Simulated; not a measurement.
Reactions of CH8AlBGe, SMILES `[CH3][GeH2][BH][AlH2]`.

Program: an electronic-structure code. Geometries: PBE0-D4/def2-TZVP. ΔE: electronic, gas phase. CCSD(T)/CBS is the MP2 limit (def2-TZVPP, def2-QZVPP) plus CCSD(T) − MP2 in def2-TZVPP, frozen cores. This one scheme is used for every species. Functionals use def2-TZVPP. For Ge, Se outer-core shells are correlated without core-valence functions, which leaves a few kJ/mol of doubt a bond. Scalar relativity is left out up to krypton. Each species was taken in one conformer, which may not be the lowest. Close contacts that the SMILES don't draw, and that count in the energies: Al···F 2.14 Å in `FC[BH][AlH2]`.

```csv
reaction,CCSD(T)/CBS(def2) (kcal/mol)
`[CH3][GeH2][BH][AlH2]` → `C[B]([AlH2])[GeH3]`,-3.3
`[CH3][GeH2][BH][AlH2]` + H₂ → `[AlH2][BH][GeH3]` + CH₄,?
`[CH3][GeH2][BH][AlH2]` + `FCC1=CC1` → `FC[BH][AlH2]` + `[CH3][GeH2][C]1=CC1`,-11.0
`[CH3][GeH2][BH][AlH2]` + `OC[SiH](F)F` → `F[SiH](F)C[O][AlH2]` + `[BH2][GeH2][CH3]`,-37.4
`[CH3][GeH2][BH][AlH2]` + `CB[SiH3]` → `CB[SiH2][AlH2]` + `[BH2][GeH2][CH3]`,-7.4
`[CH3][GeH2][BH][AlH2]` + `[SiH3][O][GeH3]` → `[AlH2][BH]O[SiH3]` + `[CH3][GeH2][GeH3]`,?
`[CH3][GeH2][BH][AlH2]` + `[BH2][GeH2][CH3]` → `[BH2][GeH]([CH3])[CH3]` + `[AlH2][BH][GeH3]`,0.0
`[CH3][GeH2][BH][AlH2]` + `C1=CC1` → `[CH3][GeH2][C]1=CC1` + `[BH2][AlH2]`,?
`[CH3][GeH2][BH][AlH2]` + `CO[SiH2][SeH]` → `[CH3][GeH2][SeH]` + `CO[SiH2][BH][AlH2]`,3.9
```

(1) Fill in the missing values. (An estimate is asked.)

Largest T1 diagnostic: 0.014, for `CB[SiH2][AlH2]`.

Results:

(1) The program gave: `[CH3][GeH2][BH][AlH2]` + H₂ → `[AlH2][BH][GeH3]` + CH₄: -9.3 kcal/mol; `[CH3][GeH2][BH][AlH2]` + `[SiH3][O][GeH3]` → `[AlH2][BH]O[SiH3]` + `[CH3][GeH2][GeH3]`: -29.0 kcal/mol; `[CH3][GeH2][BH][AlH2]` + `C1=CC1` → `[CH3][GeH2][C]1=CC1` + `[BH2][AlH2]`: -1.3 kcal/mol.

Wall times of runs on species here (2 to 13 atoms): PBE0-D4/def2-TZVPP single point (22 runs), 0.05 to 5.5 s each on 2 to 4 threads, plus one NVIDIA H100 GPU for one of the runs; PBE0-D4/def2-TZVP vibrational analysis (15 runs), 0.15 s to 4.4 min each on 2 to 4 threads. They ran on various AMD EPYC, Arm Neoverse and Intel Xeon processors (where recorded). Some hosts and some GPUs were shared with other jobs. The program was a development build.
